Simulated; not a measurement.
Reaction (redistribution): `[SeH][SiH2][SeH]` + `[NH2][GaH][CH2]Cl` → `Cl[CH2][GaH][SeH]` + `N[SiH2][SeH]`

Program: an electronic-structure code. Geometries: PBE0-D4/def2-TZVP. ΔE: electronic, gas phase. CCSD(T)/CBS adds triple-zeta CCSD(T) − MP2 to the extrapolated MP2 energy (def2 sets, frozen cores). Functionals use def2-TZVPP. B3LYP here is the variant with VWN-RPA as its local correlation; programs differ in this. For Ga, Se outer-core shells are correlated without core-valence functions, which leaves a few kJ/mol of doubt a bond. Scalar relativity is left out up to krypton. One conformer a species, not always the lowest.

```
             level  ΔE (kcal/mol)  difference from CCSD(T)/CBS
           PBE0-D4          -13.1                         -1.0
          B3LYP-D4          -13.6                         -1.5
            B2PLYP          -13.5                         -1.4
              PBE0          -13.2                         -1.1
     HF/def2-TZVPP          -15.9                         -3.8
   CCSD/def2-TZVPP          -13.3                         -1.2
     HF/def2-QZVPP          -15.8                         -3.7
SCS-MP2/def2-QZVPP          -12.5                         -0.4
      HF/CBS(def2)          -15.8                         -3.7
    CCSD/CBS(def2)          -12.5                         -0.4
       CCSD(T)/CBS          -12.1                            0
```

Largest T1 diagnostic among the species: 0.013.

In def2-TZVPP, CCSD(T) changes the Hartree–Fock value by +3.0 kcal/mol (the triples alone add +0.3 kcal/mol) and MP2 changes it by +3.2 kcal/mol. From PBE to PBE0 (25 % exact exchange), in def2-TZVPP and without D4, ΔE moves by −0.8 kcal/mol.

CCSD(T)/CBS has its own doubt, a few kJ/mol and more with outer-core shells, so smaller differences from it don't rank the levels.

Wall times of runs on species here (7 to 9 atoms): PBE0-D4/def2-TZVPP single point (4 runs), 0.95 to 3.6 s each; B3LYP-D4/def2-TZVPP single point (4 runs), 1.4 to 5.5 s each; MP2/def2-QZVPP single point (4 runs), 6 to 23 s each; PBE0-D4/def2-TZVP relaxation (4 runs), 12 to 92 s each; CCSD(T)/def2-TZVPP single point (4 runs), 27 to 86 s each; PBE0-D4/def2-TZVP vibrational analysis (3 runs), 41 s to 2 min each. They ran on 2 to 4 threads of various AMD EPYC, Arm Neoverse and Intel Xeon processors. The hosts were shared, so the times are rough. The program was a development build.
